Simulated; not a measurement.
Coupled-cluster diagnostics for the cluster Te₂W⁺.

Geometry of the doublet (r2SCAN-D4/def2-TZVP):

```xyz
3

W     0.901   -0.113   -0.328
Te   -0.433    1.935   -0.433
Te   -0.468   -1.822    0.761
```

In the def2 sets Te, W take a core potential; there is no spin–orbit coupling. Correlated methods freeze 8 core orbitals; core or outer-core shells of W, Te are correlated, in sets that lack core-valence functions. The structure comes from a short search, and lower isomers may exist.

Geometry of the charge 1 quartet (r2SCAN-D4/def2-TZVP):

Cartesian coordinates in Å:
```
W -0.9289 0.4863 -0.2382
Te -0.3646 -1.9043 -0.0389
Te 1.2935 1.4180 0.2771
```

Task: Estimate the CCSD(T) correlation energy, the shares of MP2 and (T), T1 and the reference's ⟨S²⟩ for: charge 1, doublet, own geometry in def2-SVP; charge 1, quartet, own geometry in def2-SVP; and the rough time on 4 threads of Arm Neoverse V1 on a shared host.

Result: 
```tsv
state	basis	correlation (eV)	MP2 share (%)	(T) share (%)	T1	⟨S²⟩ (pure)	wall time	remarks
charge 1, doublet, own geometry	def2-SVP	-13.638	86.3	5.6	0.064	3.18 (0.75)	10 s	flagged by the program, large T1, spin-contaminated
charge 1, quartet, own geometry	def2-SVP	-14.548	92.2	6.2	0.050	4.19 (3.75)	11 s	large T1, spin-contaminated
```
Customary marks for T1 are 0.02 (closed shells), 0.045 (open shells) and about 0.05 (3d metals). T1 exceeds 0.02 in 2 of 2 rows and 0.045 in 2; the higher it lies, the less the single-reference result can be trusted.
